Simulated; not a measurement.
Coulomb parameter of the 5f shell of the nobelium ion No+ in the model configuration [Rn] 5f13.5 7s1.5, as a second difference U = [E(n + 0.25) + E(n - 0.25) - 2 E(n)] / (0.25)^2 with all orbitals relaxed. "Bare": the charge of the atom changes with n. "Screened": the 7s shell takes up the change at fixed total charge, which measures U(5f,5f) + U(7s,7s) - 2 U(5f,7s). Method: Dirac Kohn-Sham, LDA (Slater exchange, Perdew-Wang correlation), spin-unpolarised, spherical densities, finite nucleus; open shells are shared between the two j in proportion to 2j + 1; Fermi nuclear charge, rms radius 5.9 fm (estimated from 0.836 A^(1/3) + 0.57 fm); computed with a radial shooting solver on a logarithmic mesh with Libxc functionals.

start: configuration [Rn] 5f13.5 7s1.5; E - E(n) (eV) 0.000
bare +0.25: configuration [Rn] 5f13.75 7s1.5; E - E(n) (eV) -3.538
bare -0.25: configuration [Rn] 5f13.25 7s1.5; E - E(n) (eV) 4.410
screened +0.25: configuration [Rn] 5f13.75 7s1.25; E - E(n) (eV) -1.109
screened -0.25: configuration [Rn] 5f13.25 7s1.75; E - E(n) (eV) 1.400

U(bare) = 13.955 eV, U(screened by 7s) = 4.663 eV.

Cost: 5 timed runs behind this took 0.14 to 0.16 s of wall time each (median 0.15 s), on one thread (processor not recorded).
